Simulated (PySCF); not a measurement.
Isomers of C6H9F, one conformer each. The calculation used core-valence-separated Tamm–Dancoff BHandHLYP/aug-pcX-1 (pcseg-1 on H) in PySCF, non-relativistic, gas phase, PBE0-D3(BJ)/def2-SVP geometry. BHandHLYP without relativity tends to put these K edges a few eV too low, so spacings mean more than positions.

P. `F[C@H]1CC12CCC2`
Q. `FC1CCCCC=1`

Main lines, eV (oscillator strength):
1. C K: 283.2 (0.056), 284.9 (0.070), 285.5 (0.014), 285.6 (0.015), 285.7 (0.014); F K: 686.3 (0.009), 686.5 (0.016), 687.1 (0.017), 687.8 (0.002), 687.9 (0.002)
2. C K: 285.6 (0.010), 285.6 (0.014), 285.7 (0.012), 285.8 (0.014), 285.9 (0.018); F K: 685.6 (0.026), 686.7 (0.010), 687.2 (0.003), 687.3 (0.003), 687.8 (0.004)
Listed: the first five lines at most of each edge with a tenth or more of its strongest line's intensity; roots within 0.03 eV on the same or equivalent atoms are summed. Only the lowest roots were sought, and the top ones are left out.

Question: Which spectrum belongs to which isomer?

Answer: 1 = Q, 2 = P.
- P: first C line listed at 285.6 eV, hole on the four-membered-ring carbon; first F line listed at 685.6 eV, hole on the alkyl fluorine.
- Q: first C line listed at 283.2 eV, hole on the alkene CH carbon (1s→π*); first F line listed at 686.3 eV, hole on the vinyl fluorine.

Question: What are the ground-state energies of the isomers at BHandHLYP/aug-pcX-1 (pcseg-1 on H), relative to the lowest?

Answer: P 159.4, Q 0.0 kJ/mol (electronic energies on these geometries, no dispersion or zero-point terms).

Timing: of two timed runs behind this (inputs of 16 atoms), the shorter needed 31 s of wall time and the longer 32 s, on one thread of Arm Neoverse V1 (where recorded). Some hosts were shared with other jobs, which can slow a run.
